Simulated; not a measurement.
The mean radii <r> (bohr) of the occupied orbitals of an atom or ion are listed with their occupations. Calculated with a radial shooting solver on a logarithmic mesh with Libxc functionals: scalar-relativistic Kohn-Sham, SCAN, spin-polarised, spherical densities, finite nucleus; meta-GGA in the generalised Kohn-Sham scheme; Fermi nuclear charge, rms radius of each element as measured or else 0.836 A^(1/3) + 0.57 fm.

orbital  occ.      <r>
1s up       1  0.01105
1s down     1  0.01105
2s up       1  0.04632
2s down     1  0.04632
2p up       3  0.04520
2p down     3  0.04520
3s up       1   0.1202
3s down     1   0.1202
3p up       3   0.1278
3p down     3   0.1278
3d up       5   0.1174
3d down     5   0.1174
4s up       1   0.2571
4s down     1   0.2571
4p up       3   0.2832
4p down     3   0.2832
4d up       5   0.2926
4d down     5   0.2926
4f up       7   0.2807
4f down     7   0.2807
5s up       1   0.5164
5s down     1   0.5165
5p up       3   0.5889
5p down     3   0.5889
5d up       5   0.6731
5d down     5   0.6729
6s up       1    1.119
6s down     1    1.114
6p up       3    1.422
6p down     3    1.403
5f up       7   0.8993
5f down     7   0.8925
7s up       1    2.704
6d up       2    2.143

Name the element and its charge. Open shells, if any, are filled with parallel spins first.

Answer. Z = 105, dubnium, charge +2: Db2+ in [Rn] 5f14 6d2 7s1. The 1s radius gives Z: for a bare nucleus <r> = (2 gamma + 1)/(2Z) with gamma = sqrt(1 - (Z/c)^2), 0.01088 bohr for Z = 105, and screening makes it slightly larger (0.01105 here). The occupations add up to 103, and the charge is Z minus that.

Run time: the run behind this took 0.25 s of wall time on one thread (processor not recorded).
